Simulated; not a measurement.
Reactions of C$_{2}$H$_{10}$OSi$_{2}$ (`CC[SiH](O)[SiH3]`).

Gas-phase electronic energies from the program, PBE0-D4/def2-TZVP geometries. CCSD(T)/CBS is the MP2 limit (def2-TZVPP, def2-QZVPP) plus CCSD(T) − MP2 in def2-TZVPP, frozen cores. This one scheme is used for every species. Double bonds are as drawn, so ΔE can hold a change between cis and trans. Functionals use def2-TZVPP. def2 core potentials past Kr. For Ga, Ge, Te outer-core shells are correlated without core-valence functions, which leaves a few kJ/mol of doubt a bond. Scalar relativity is left out up to krypton. Each species was taken in one conformer, which may not be the lowest.

```csv
reaction,ωB97M-V (kJ/mol),B2PLYP (kJ/mol),ωB97X-V (kJ/mol),CCSD(T)/CBS(def2) (kJ/mol)
`CC[SiH](O)[SiH3]` → `CC[SiH2]O[SiH3]`,-113,-115,-108,-111
`CC[SiH](O)[SiH3]` + `[OH][GeH3]` → `[SiH3][O][GeH3]` + `CC[SiH2]O`,-109,-112,-104,-107
`CC[SiH](O)[SiH3]` + `F/C=[C](/F)[GaH2]` → `O[SiH]([SiH3])[GaH2]` + `CC/C(F)=C\F`,5,3,2,4
`CC[SiH](O)[SiH3]` + `CCC(C)CC` → `C[SiH](O)[SiH3]` + `CCCC(C)CC`,-13,-14,-13,-14
`CC[SiH](O)[SiH3]` + H₂Te → `O[SiH]([SiH3])[TeH]` + `CC`,-73,-78,-72,-80
`CC[SiH](O)[SiH3]` + HCl → `CC[SiH]([SiH3])Cl` + H₂O,-17,-13,-16,-20
`CC[SiH](O)[SiH3]` + `BO` → `BO[SiH](O)[SiH3]` + `CC`,-106,-112,-107,-108
`CC[SiH](O)[SiH3]` → `O[SiH3]` + `CC[SiH]`,229,227,249,236
`CC[SiH](O)[SiH3]` + `[OH][Ge][Cl]` → `[SiH3][O][Ge][Cl]` + `CC[SiH2]O`,-102,-105,-97,-102
`CC[SiH](O)[SiH3]` → `CC[SiH2]O` + `[SiH2]`,223,224,243,231
```

Largest T1 diagnostic: 0.014, for `[SiH2]`.

Wall times of runs on species here (2 to 23 atoms): PBE0-D4/def2-TZVPP single point (24 runs), 0.2 to 8.5 s each on 2 to 4 threads, plus one NVIDIA H100 GPU for 5 of the runs; PBE0-D4/def2-TZVP vibrational analysis (18 runs), 0.8 s to 2.5 min each on 2 to 4 threads. They ran on various AMD EPYC, Arm Neoverse and Intel Xeon processors (where recorded). Some hosts and some GPUs were shared, and the program was a development build.
